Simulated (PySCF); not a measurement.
The vertical singlet excitations below were computed for one of the candidates. The calculation used TDDFT PBE0/def2-SVPD, vertical, gas phase, core orbitals frozen in the response in PySCF 2.14.0, density-fitted response routines. Geometries: GFN2-xTB, one conformer each.

```
state  E (eV)  λ (nm)       f
   S1    9.80   126.5  0.0049
   S2    9.82   126.2  0.0008
   S3   10.47   118.4  0.0035
   S4   10.68   116.0   0.073
   S5   10.74   115.4   0.084
   S6   11.05   112.3   0.052
```

Question: Which structure fits?
A. `C=C=CCOC`
B. `CCC1CCCC1`
C. `CCC(F)(F)F`

Answer: C. Its S1, at 9.80 eV, is the highest among the candidates; the nearest of the others has S1 at 8.27 eV. S1 is HOMO→LUMO (98%). Löwdin shares by element: HOMO carbon 51%, hydrogen 11% or more (atoms not listed hold the other 37%); LUMO carbon 42% or more, hydrogen 19% or more (atoms not listed hold the other 39%). At the same level the other candidates give, for their lowest levels:
- `CCC1CCCC1`: 8.27 eV (f 0.004); 8.38 eV (f 0.006); 8.41 eV (f 0.012); 8.66 eV (f 0.004); 8.76 eV (f 0.005); T1 8.03 eV; HOMO -8.62, LUMO 0.79 eV
- `C=C=CCOC`: 5.92 eV (f 0.000); 6.12 eV (f 0.001); 6.63 eV (f 0.016); 6.74 eV (f 0.022); 7.09 eV (f 0.037); T1 4.62 eV; HOMO -7.41, LUMO 0.17 eV

Shape of the structure used: `[CH3:1][CH2:2][C:3]([F:4])([F:5])[F:6]`: C1–C2–C3–F4 -60°.
Triplets come from the Tamm–Dancoff approximation.

Time and hardware: 3 timed runs behind this (TDDFT PBE0/def2-SVPD; inputs of 11 to 21 atoms) needed 19 to 52 s of wall time each, on one thread of Intel Xeon Platinum 8259CL (where recorded). Some hosts were shared with other jobs.
